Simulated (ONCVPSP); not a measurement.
**Building the ONCV potential for polonium (PBEsol, fully relativistic).**

- Element: Po
- Generator: ONCVPSP 4.0.1
- Type: optimised norm-conserving Vanderbilt (ONCV)
- Functional: PBEsol
- Relativity: fully relativistic
- Frozen core: [Kr] 4d10 4f14
- Valence charge: 24
- Reference configuration: 5s2 5p6 5d10 6s2 6p4
- Partial waves: 5s+6s: rc 1.55 bohr, ncon 4, nbas 7, qcut 6.8 1/bohr, 3 projectors, debl 1.1 Ha; 5p+6p: rc 1.55 bohr, ncon 4, nbas 7, qcut 8.8 1/bohr, 2 projectors; 5d: rc 1.75 bohr, ncon 3, nbas 8, qcut 7 1/bohr, 2 projectors, debl 3.1 Ha; f scattering state at 0.07 Ha: rc 1.35 bohr, ncon 3, nbas 7, qcut 8 1/bohr, 3 projectors, debl 1.8 Ha
- Local potential: polynomial inside 1.20 bohr (lpopt 5, dvloc0 3 Ha)
- Core correction: none

Open shells are filled in proportion to 2j + 1.

Poles of the logarithmic derivatives, all-electron (AE) and pseudo (PS). s: poles at -6.1, 4.8 (AE) and -6.1, 4.8 (PS) Ha. p3/2: poles at -3.2 (AE) and -3.2 (PS) Ha. p1/2: poles at -4.4 (AE) and -4.4 (PS) Ha. d5/2: poles at -0.6 (AE) and -0.6 (PS) Ha. d3/2: poles at -0.8 (AE) and -0.8 (PS) Ha. f7/2: poles at -6.2 (AE) and no energy (PS) Ha. f5/2: poles at -6.4 (AE) and no energy (PS) Ha. Test radii: s 1.57, p3/2 1.57, p1/2 1.57, d5/2 1.77, d3/2 1.77, f7/2 1.37, f5/2 1.37 bohr.

- Cutoffs needed: 25 Ha and 61 Ha (the cutoffs (Ha) at which the residual kinetic energy of the hardest occupied pseudo-wave falls to 1 and 0.1 mHa per electron)
- Ghost test: ghosts flagged at negative energy: s at -3343.6 eV, f7/2 at -356.4 eV, f5/2 at -317.6 eV; GHOST(+) flags only above 600 eV; a true bound ghost makes a file unfit for plane-wave use
- Largest excitation error: -871 meV (all-electron minus pseudo) for 5s1 5p6 5d10 6s2 6p4, out of 4 test configurations

Time and hardware: the ONCVPSP run behind this needed 9.9 s of wall time on one thread (processor not recorded).
